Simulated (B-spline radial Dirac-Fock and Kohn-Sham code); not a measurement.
## Elastic scattering of 11 keV electrons by atomic plutonium

These are calculated numbers from a radial finite-basis atomic code; the model is relativistic (Dirac) partial waves in the static field of the Dirac-Fock atom with Furness-McCarthy exchange, without polarisation or absorption potentials.

Input of the calculation (task.json; shells as n, l, electrons):

```json
{"items": [{
  "Z": 94,
  "q": 0,
  "cfg": [[1, 0, 2], [2, 0, 2], [2, 1, 6], [3, 0, 2], [3, 1, 6], [3, 2, 10], [4, 0, 2], [4, 1, 6], [4, 2, 10], [4, 3, 14], [5, 0, 2], [5, 1, 6], [5, 2, 10], [5, 3, 6], [6, 0, 2], [6, 1, 6], [7, 0, 2]],
  "A": 244,
  "rrms": 5.8948,
  "do": "elastic",
  "energies": [[11000.0, 0]],
  "theta": [0, 10, 20, 30, 40, 50, 60, 70, 80, 90, 100, 110, 120, 130, 140, 150, 160, 170, 180]
}]}
```

Command: `python xray2_run.py task.json out`

```csv
θ (°),dσ/dΩ (a₀²/sr),Sherman function
0,734,0.000
10,3.50,-0.001
20,0.458,0.010
30,0.141,0.010
40,0.0645,-0.035
50,0.0370,-0.073
60,0.0241,-0.029
70,0.0165,0.091
80,0.0112,0.227
90,0.00754,0.288
100,0.00547,0.157
110,0.00499,-0.151
120,0.00598,-0.360
130,0.00812,-0.373
140,0.0109,-0.301
150,0.0139,-0.215
160,0.0164,-0.136
170,0.0181,-0.066
180,0.0187,0.000
```

The total elastic cross section is 4.10 a₀², the first transport cross section 0.177 a₀² and the second, weighted with (3/2) sin²θ, 0.268 a₀². The mean deflection is ⟨1 − cos θ⟩ = 0.0431, and 1.3 % of the collisions scatter beyond 90°.

On this grid of angles the cross section has a minimum near 110°.

Phase shifts modulo π (rad) for κ = −1 to −5: 1.557, -0.332, 1.483, 0.492, -0.232.
